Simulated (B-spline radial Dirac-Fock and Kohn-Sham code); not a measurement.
Dipole and non-dipole photoemission parameters of Lr 7p3/2

System: atomic lawrencium in the configuration [Rn] 5f14 7s2 7p1; threshold 3.03 eV (orbital energy of the model). Model: Dirac-Hartree-Slater photoionisation with a Latter tail; cross sections with all multipoles, angular parameters from the dipole term and its interference with E2. Program: a radial B-spline solver.

| hν (eV) | σ (kb) | β | γ | δ |
| --- | --- | --- | --- | --- |
| 59.6 | 7.39 | 1.395 | 0.274 | -0.018 |
| 60 | 7.26 | 1.383 | 0.275 | -0.019 |
| 80 | 3.56 | 0.827 | 0.291 | -0.024 |
| 100 | 2.21 | 0.380 | 0.246 | -0.021 |
| 103 | 2.09 | 0.324 | 0.237 | -0.020 |
| 105 | 2.01 | 0.288 | 0.230 | -0.020 |
| 135 | 1.28 | -0.111 | 0.129 | -0.007 |
| 150 | 1.08 | -0.227 | 0.082 | 0.000 |
| 158 | 1.00 | -0.272 | 0.059 | 0.004 |
| 168 | 0.912 | -0.313 | 0.033 | 0.009 |
| 178 | 0.838 | -0.341 | 0.010 | 0.014 |
| 194 | ? | ? | ? | ? |
| 227 | 0.599 | -0.348 | -0.057 | 0.031 |
| 236 | 0.570 | -0.335 | -0.063 | 0.034 |
| 267 | 0.485 | -0.277 | -0.070 | 0.041 |
| 296 | 0.426 | -0.209 | -0.064 | 0.045 |
| 301 | 0.417 | -0.197 | -0.063 | 0.046 |
| 366 | 0.326 | -0.037 | -0.023 | 0.050 |
| 677 | 0.149 | 0.518 | 0.205 | 0.039 |
| 800 | 0.119 | 0.658 | 0.265 | 0.032 |
| 1000 | 0.0873 | 0.832 | 0.329 | 0.021 |
| 1050 | 0.0815 | 0.868 | 0.339 | 0.019 |
| 1170 | 0.0697 | 0.944 | 0.355 | 0.013 |
| 1470 | 0.0496 | 1.091 | 0.363 | 0.003 |
| 1660 | 0.0411 | 1.162 | 0.351 | -0.001 |
| 1910 | 0.0329 | 1.238 | 0.324 | -0.006 |
| 2140 | 0.0273 | 1.295 | 0.293 | -0.009 |
| 7780 | 0.00255 | 1.712 | -0.019 | 0.017 |
| 9251.7 | 0.00177 | 1.740 | 0.055 | 0.024 |
| 15000 | 0.000612 | 1.788 | 0.525 | 0.044 |

Q: Give the values at 194 eV.

A: σ = 0.741 kb, β = -0.362, γ = -0.020, δ = 0.020.

Values without a named source are computed, but for edge energies of neutral atoms, which are taken from tables.
